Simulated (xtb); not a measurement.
C₄H₁₀N (SMILES [CH2]C(C)(C)N), doublet, at a GFN2-xTB geometry. Base run: GFN1-xTB (xtb).

Geometry (Å):
```xyz
15

C      0.6782    -0.4170     1.2944
C      0.0286    -0.0296     0.0224
C     -0.9033    -1.1266    -0.4944
C      1.0559     0.3474    -1.0460
N     -0.8050     1.1713     0.2710
H      0.1325    -0.9858     2.0243
H      1.5658     0.0926     1.6208
H     -1.6324    -1.3963     0.2664
H     -1.4343    -0.7722    -1.3734
H     -0.3302    -2.0122    -0.7547
H      0.5453     0.7173    -1.9307
H      1.7201     1.1260    -0.6775
H      1.6531    -0.5199    -1.3132
H     -1.5114     0.9710     0.9713
H     -0.2299     1.9352     0.6105
```
Charge 0, spin multiplicity 2.
All else is at xtb's defaults.
Base energy -16.98743 Eh.

Variants of this job, named by their change:

```tsv
change	ΔE vs base (eV)	SCF cycles	dipole (D)
base	0.00	9	1.47
charge = -1; multiplicity = 1	-5.51	9	-
charge = 2; multiplicity = 2	34.55	17	-
charge = 1; multiplicity = 3	14.92	10	-
charge = 0; multiplicity = 6	18.74	18	1.66
charge = 1; multiplicity = 1	13.27	14	-
charge = 0; multiplicity = 4	8.74	20	1.50
```

All states are at the same geometry, so the differences are vertical. In GFN-xTB differences between charges lack an empirical shift and aren't ionisation energies, and spin states lack spin polarisation.
